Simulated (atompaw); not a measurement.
Logarithmic derivatives: Te, PAW (atompaw)

| Property | Result |
| --- | --- |
| Element | Te |
| Generator | atompaw 4.2.0.5 |
| Type | PAW |
| Functional | PBE |
| Relativity | scalar-relativistic |
| Frozen core | [Kr] 4d10 |
| Valence charge | 6 |
| Reference configuration | 5s2 5p4 |
| Partial waves | 5s (bound): rc 2.55 bohr; 5s channel at -0.35 Ry: rc 2.55 bohr; 5p (bound): rc 2.55 bohr; 5p channel at -0.1 Ry: rc 2.55 bohr; 5d channel at 0.15 Ry: rc 2.55 bohr |
| Local potential | bessel scheme, radius 2.20 bohr |
| Core correction | smooth core density matched at 1.65 bohr |
| Augmentation charge | sinc compensation charge, radius 2.05 bohr; PAW radius 2.55 bohr; waves and projectors: custom rrkj vanderbiltortho |

The phase is arctan(r·u′/u) with u = r·R(r), unwrapped; energies in Ry, scanned from -3 to 5 Ry. A pole is an energy at which the radial function vanishes at the test radius. The pseudo phase is shifted by a multiple of π to meet the all-electron one at the reference energy, and phase errors are pseudo minus all-electron; the curves can meet again beyond the range given. Levels narrower than the energy grid can be missing from the lists of poles.

Q: For each channel, where are the poles, and over which energies does the pseudopotential scatter like the atom?

A:

```csv
channel,radius (bohr),reference energy (Ry),"poles, all-electron","poles, pseudo",unbroken range about the reference energy with phases within 0.05 rad,phase error 1 Ry above the reference energy (rad)
s,2.55,-1.11,-0.02,"-0.02, 4.50",below 2.3,-0.000
p,2.55,-0.44,1.31,1.31,below 3.8,-0.000
d,2.55,0.15,3.65,3.04,-2.8 to 0.9,-0.073
```

Phases in the d channel:

| E (Ry) | all-electron | pseudo |
| --- | --- | --- |
| -3.00 | 1.506 | 1.347 |
| -2.76 | 1.383 | 1.338 |
| -2.52 | 1.355 | 1.328 |
| -2.28 | 1.336 | 1.317 |
| -2.04 | 1.319 | 1.304 |
| -1.80 | 1.301 | 1.289 |
| -1.56 | 1.282 | 1.272 |
| -1.32 | 1.260 | 1.251 |
| -1.08 | 1.233 | 1.226 |
| -0.84 | 1.201 | 1.195 |
| -0.60 | 1.160 | 1.156 |
| -0.36 | 1.106 | 1.103 |
| -0.12 | 1.032 | 1.031 |
| 0.12 | 0.924 | 0.924 |
| 0.36 | 0.759 | 0.758 |
| 0.60 | 0.490 | 0.479 |
| 0.84 | 0.070 | 0.031 |
| 1.08 | -0.426 | -0.495 |
| 1.32 | -0.813 | -0.887 |
| 1.56 | -1.056 | -1.123 |
| 1.80 | -1.206 | -1.269 |
| 2.04 | -1.306 | -1.365 |
| 2.28 | -1.376 | -1.434 |
| 2.52 | -1.429 | -1.486 |
| 2.76 | -1.470 | -1.529 |
| 3.00 | -1.503 | -1.565 |
| 3.24 | -1.531 | -1.598 |
| 3.48 | -1.556 | -1.629 |
| 3.72 | -1.577 | -1.661 |
| 3.96 | -1.598 | -1.693 |
| 4.20 | -1.617 | -1.729 |
| 4.44 | -1.636 | -1.772 |
| 4.68 | -1.655 | -1.825 |
| 4.92 | -1.675 | -1.897 |

Timing: the atompaw run behind this took 3.6 s of wall time on one thread (processor not recorded).
